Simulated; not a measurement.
Results of a calculation; reference values are marked as such.
Hs+, configuration [Rn] 5f14 6d5 7s2 (the NIST ground configuration). Code: a radial shooting solver on a logarithmic mesh with Libxc functionals. Model: scalar-relativistic Kohn-Sham, PBEsol, spin-polarised, spherical densities, finite nucleus; open shells are filled with parallel spins first (spin-orbit coupling, left out, can overturn this in heavy ions); Fermi nuclear charge, rms radius 5.97 fm (estimated from 0.836 A^(1/3) + 0.57 fm).

Unscreened Slater integrals over Kohn-Sham orbitals (cm^-1). They are taken over the spin-up orbitals.

F0(6d,6d): 102580
F2(6d,6d): 54275
F4(6d,6d): 36119
F0(6d,7s): 86016
G2(6d,7s): 31943
F0(6d,5f): 129130
F2(6d,5f): 37382
F4(6d,5f): 18476
G1(6d,5f): 13980
G3(6d,5f): 12001
G5(6d,5f): 9509.6
F0(6d,6p): 119550
F2(6d,6p): 57217
G1(6d,6p): 63029
G3(6d,6p): 39569
F0(7s,7s): 77322
F0(7s,5f): 98401
G3(7s,5f): 4514.5
F0(7s,6p): 93669
G1(7s,6p): 10950
F0(5f,5f): 246960
F2(5f,5f): 124960
F4(5f,5f): 82847
F6(5f,5f): 61368
F0(5f,6p): 178290
F2(5f,6p): 72902
G2(5f,6p): 38006
G4(5f,6p): 29626
F0(6p,6p): 152550
F2(6p,6p): 83601

Derived for the open shells (J is the average intra-shell exchange parameter used in DFT+U). 6d: Racah B = F2/49 - 5 F4/441 = 698.2 cm^-1, C = 35 F4/441 = 2867 cm^-1, C/B = 4.11, F4/F2 = 0.665, J = (F2 + F4)/14 = 6457 cm^-1.

The run behind this took 0.38 s (wall time) on one thread (processor not recorded).
